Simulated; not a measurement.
Task: Neutral roentgenium: order these configurations by energy. All-electron calculation, scalar-relativistic Kohn-Sham, LDA (Slater exchange, Perdew-Wang correlation), spin-polarised, spherical densities, finite nucleus; Fermi nuclear charge, rms radius of each element as measured or else 0.836 A^(1/3) + 0.57 fm. Program: a radial shooting solver on a logarithmic mesh with Libxc functionals. Open shells are filled with parallel spins first. [Rn] 5f14 6d10 7p1; [Rn] 5f14 6d10 7s1; [Rn] 5f14 6d8 7s2 7p1; [Rn] 5f14 6d9 7s1 7p1; [Rn] 5f14 6d9 7s2.

Result: From the lowest, in eV above it: [Rn] 5f14 6d9 7s2 0.000; [Rn] 5f14 6d10 7s1 1.760; [Rn] 5f14 6d8 7s2 7p1 6.965; [Rn] 5f14 6d9 7s1 7p1 7.802; [Rn] 5f14 6d10 7p1 9.796.

Cost: 5 timed runs behind this took 0.43 to 4 s of wall time each (median 0.57 s), on one thread (processor not recorded).
